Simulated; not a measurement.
Computed with an electronic-structure code on PBE0-D4/def2-TZVP structures; ΔE is electronic, products minus reactants. CCSD(T)/CBS adds triple-zeta CCSD(T) − MP2 to the extrapolated MP2 energy (def2 sets, frozen cores). This one scheme is used for every species. DFT in def2-TZVPP. B3LYP here is the variant with VWN-RPA as its local correlation; programs differ in this. Each species was taken in one conformer, which may not be the lowest.

Consider the formal exchange of groups at the Si–Si bond: `F[SiH]([SiH3])C[SiH3]` + `C#CC` → `CC#C[SiH3]` + `F[SiH2]C[SiH3]`.

Q: Is it downhill or uphill in electronic energy at CCSD(T)/CBS, and by how much? (Estimate.)

A: Computed: Downhill: ΔE = -0.46 eV.

Q: What do these levels give: r2SCAN-D4, PBE0-D4, B2PLYP, PBE, r2SCAN, PBE0, B3LYP, HF/def2-TZVPP, MP2/def2-TZVPP, CCSD/def2-TZVPP, CCSD(T)/def2-TZVPP, HF/def2-QZVPP? (Best estimate.)

A: the program gave: r2SCAN-D4 -0.45, PBE0-D4 -0.36, B2PLYP -0.54, PBE -0.36, r2SCAN -0.46, PBE0 -0.40, B3LYP -0.52, HF/def2-TZVPP -0.65, MP2/def2-TZVPP -0.57, CCSD/def2-TZVPP -0.49, CCSD(T)/def2-TZVPP -0.48, HF/def2-QZVPP -0.66 eV.

Largest T1 diagnostic among the species: 0.012.

From PBE to PBE0 (25 % exact exchange), in def2-TZVPP and without D4, ΔE moves by −0.04 eV. In def2-TZVPP, CCSD(T) changes the Hartree–Fock value by +0.17 eV (the triples alone add +0.01 eV) and MP2 changes it by +0.08 eV. The D4 term adds +0.07 eV with B3LYP and +0.04 eV with PBE0; it sums over pairs of atoms, weighted by their polarisabilities, and B3LYP, whose exchange is more repulsive, gets the larger term.

Wall-clock times of runs on species here (7 to 14 atoms): PBE0-D4/def2-TZVPP single point (4 runs), 0.75 to 3.3 s each on 2 to 4 threads, plus one NVIDIA H100 GPU for one of the runs; PBE0-D4/def2-TZVP vibrational analysis (2 runs), 21 s to 2.7 min each on 2 to 4 threads. They ran on various AMD EPYC and Arm Neoverse processors. The hosts and some GPUs were shared, and the program was a development build.
